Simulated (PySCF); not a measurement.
Working with the constants of ZnAt⁺

RHF-CCSD(T) constants of ZnAt⁺, ¹Σ⁺ (singlet), closed shell (Zn def2-SVP, At def2-SVP with ECP60; scalar-relativistic core potentials (PySCF 2.14); masses 63.9291 and 209.9871 u):

- ωe: 233.5 cm⁻¹
- ωexe: 0.691 cm⁻¹
- Be: 0.054683 cm⁻¹
- αe: 0.000197 cm⁻¹
- D (centrifugal): 1.2e-08 cm⁻¹

(1) Estimate the standard entropy (1 bar) and heat capacity of the ideal gas at 298.15 K, rigid rotor with B0 and harmonic oscillator at the fundamental.

Correlated steps freeze 9 core orbitals. These are scalar-relativistic numbers at best; spin–orbit coupling would shift them, the dissociation energy most.

## Answers

(1) Translation (Sackur–Tetrode, M = 273.92 u): 178.9 J/(mol K). Rotation: q = kT/(σB0) = 3800 with σ = 1, 76.8. Vibration: x = hcν0/kT = 1.12, 7.79. S° = 263.5 J/(mol K); Cp = 7R/2 + 7.50 = 36.6 J/(mol K).
